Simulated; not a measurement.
Mulliken charges of `C=C(Cl)Br` from ωB97M-V/def2-TZVPP (PBE0-D4/def2-TZVP geometry).

```csv
atom,x (Å),y (Å),z (Å),charge (e)
C1,0.536,0.240,0.540,-0.196
C2,-0.350,-0.135,-0.365,-0.023
Cl3,-1.472,0.945,-1.078,-0.023
Br4,-0.475,-1.912,-0.973,-0.001
H5,1.226,-0.475,0.965,0.123
H6,0.577,1.272,0.865,0.120
```

Q: By hand: the dipole of these point charges (1 e Å = 4.8032 D).

A: Σ q r = (0.157, 0.030, 0.151) e Å, of length 0.220 e Å = 1.06 D.

Q: How does the dipole of the full density compare? (An estimate is asked.)

A: the program gave: (0.176, 0.081, 0.181) e Å, 1.27 D; the point charges give 0.83 times that, at 10° from its direction.

Point charges leave out the atoms' own dipoles, such as those of lone pairs, and Mulliken's split depends on the basis, so the two needn't agree.

Wall-clock times of runs on this molecule (6 atoms): PBE0-D4/def2-TZVPP single point, 1.8 s; PBE0-D4/def2-TZVP vibrational analysis, 54 s. They ran on 2 threads (processor not recorded). The program was a development build.
